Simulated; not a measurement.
The numbers below are computed, except where a source is named.
Species: Po III. Configuration: [Xe] 4f14 5d9 6s2 6p3 (not the ground configuration).

Level of theory: Dirac Kohn-Sham, PBE, spin-unpolarised, spherical densities, point nucleus; open shells are shared between the two j in proportion to 2j + 1 (a radial shooting solver on a logarithmic mesh with Libxc functionals).

Energy parts (eV):
total: -605333.90
kinetic: 711557.99
electron-nucleus: -1535818.88
Hartree: 229979.63
exchange-correlation: -11052.64

Orbitals (lengths in bohr, moments of r in powers of bohr):
orbital  occ.  eigenvalue (eV)       <r^4>  small-component weight
1s1/2       2        -93139.86   3.131e-07                1.03e-01
2s1/2       2        -16814.92  0.00004441                2.40e-02
2p1/2       2        -16160.94  0.00002605                2.40e-02
2p3/2       4        -13703.91  0.00004326                2.10e-02
3s1/2       2        -4099.499    0.001597                8.10e-03
3p1/2       2        -3804.345    0.001378                8.04e-03
3p3/2       4        -3252.274    0.002000                7.15e-03
3d3/2       4        -2771.634    0.001301                7.04e-03
3d5/2       6        -2655.096    0.001452                6.80e-03
4s1/2       2        -972.6795     0.03440                2.82e-03
4p1/2       2        -843.8484     0.03602                2.72e-03
4p3/2       4        -706.8705     0.05122                2.38e-03
4d3/2       4        -498.1037     0.05782                2.17e-03
4d5/2       6        -472.5500     0.06408                2.09e-03
4f5/2       6        -201.0380     0.08865                1.73e-03
5s1/2       2        -195.9116      0.7600                7.95e-04
4f7/2       8        -195.0551     0.09363                1.70e-03
5p1/2       2        -150.4328      0.9910                7.07e-04
5p3/2       4        -122.9751       1.453                5.99e-04
5d3/2     3.6         -58.4249       3.400                4.19e-04
5d5/2     5.4         -54.8169       3.869                3.95e-04
6s1/2       2         -36.2843       25.04                1.57e-04
6p1/2       1         -25.3658       46.21                1.16e-04
6p3/2       2         -21.7986       69.35                9.49e-05

The highest occupied level is 6p3/2 at -21.799 eV. Summed over all electrons, <r^2> = 55.22 bohr^2, which gives a Langevin (diamagnetic) susceptibility term of -43.7 x 10^-6 cm^3/mol. The density falls to 0.001 e/bohr^3 at r = 4.08 bohr.

The calculation behind this needed 0.25 s of wall time on one thread (processor not recorded).
